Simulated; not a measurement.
Geometry optimisation, RKS PBE/def2-SVP.

input.yaml

```yaml
crystal:
  periodic: [false, false, false]
  atoms:
    - { symbol: B, position_ang: [-0.254696, 1.054718, 0.252144] }
    - { symbol: O, position_ang: [-0.586996, -1.66108, 0.85353] }
    - { symbol: C, position_ang: [0.376635, 0.811738, -0.972755] }
    - { symbol: H, position_ang: [-0.195972, -1.241628, 0.059559] }
    - { symbol: F, position_ang: [-0.811797, 1.347598, 1.377837] }
    - { symbol: H, position_ang: [0.206132, -1.819504, 1.404384] }
    - { symbol: H, position_ang: [1.470918, 0.872075, -1.082599] }
    - { symbol: H, position_ang: [-0.204024, 0.635982, -1.892] }
basis:
  gaussian: { orbitals: def2-SVP }
hamiltonian:
  xc: pbe
relax:
  f_tol: 0.03
  max_steps: 50
```

Command:

```bash
$ dft run input.yaml --threads 2 --pin off --max-ram 3072MiB --backend cpu --events-out ev --progress --plain --runs-dir out
```

Where does it end, and by what steps?

It converged. The force dipped under the threshold on the way, but the program's further checks kept it going. After 22 steps the energy has fallen by 0.662 eV; H7 moved furthest, 1.11 Å. Joined: B1–O2.

| step | energy less start (eV) | largest force component (eV/Å) | accepted |
| --- | --- | --- | --- |
| 0 | 0.0000 | 0.255 | yes |
| 1 | 0.0292 | 1.184 | no |
| 2 | -0.0038 | 0.313 | yes |
| 3 | -0.0082 | 0.358 | yes |
| 4 | -0.0101 | 0.456 | yes |
| 5 | -0.0001 | 1.038 | no |
| 6 | -0.0348 | 0.215 | yes |
| 7 | -0.0517 | 0.181 | yes |
| 8 | -0.0873 | 0.787 | yes |
| 9 | -0.1520 | 1.239 | yes |
| 10 | -0.2670 | 1.834 | yes |
| 11 | -0.4328 | 2.005 | yes |
| 12 | -0.5874 | 0.865 | yes |
| 13 | -0.6394 | 0.484 | yes |
| 14 | -0.6511 | 0.296 | yes |
| 15 | -0.6575 | 0.256 | yes |
| 16 | -0.6567 | 0.307 | no |
| 17 | -0.6604 | 0.030 | yes |
| 18 | -0.6609 | 0.019 | yes |
| 19 | -0.6614 | 0.094 | yes |
| 20 | -0.6618 | 0.044 | yes |
| 21 | -0.6619 | 0.055 | yes |
| 22 | -0.6621 | 0.010 | yes |

```xyz
8
Properties=species:S:1:pos:R:3
B -0.149 0.489 0.347
O -0.635 -1.064 0.622
C 0.402 0.718 -0.948
H -0.142 -1.580 -0.051
F -0.384 1.116 1.522
H -0.308 -1.355 1.501
H 0.768 1.713 -1.245
H 0.449 -0.039 -1.749
```

Whether the end is a true minimum wasn't checked by a vibrational analysis.

Time of the run: 33 s on 2 threads of Arm Neoverse V1, with other jobs on the host, peak memory 0.15 GiB.
